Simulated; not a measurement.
The gradient vanishes at this geometry of GeH2F2 (point group C2v).

```xyz
5

Ge     0.0867     0.0867     0.0000
H      1.6647    -0.0795     0.0000
H     -0.0795     1.6647     0.0000
F     -1.6954     0.0234     0.0000
F      0.0234    -1.6954     0.0000
```
Charge 0, spin multiplicity 1.

Q: Minimum or saddle, according to PBE/def2-TZVP, restricted?

A: First-order saddle, 686i cm⁻¹. Vibrational wavenumbers (cm⁻¹): 686i, 341, 562, 634, 645, 795, 1040, 1895, 1922. The lowest imaginary mode moves mainly H2, H3. Stepping along it and relaxing lowers the energy by 52.6 kcal/mol: the bonds are kept, in a shape that is tetrahedral (that point against this one: Ge–H 1.54 against 1.59 Å; sorted bond angles differing by up to 64°), and the point group is then C2v (minimum).
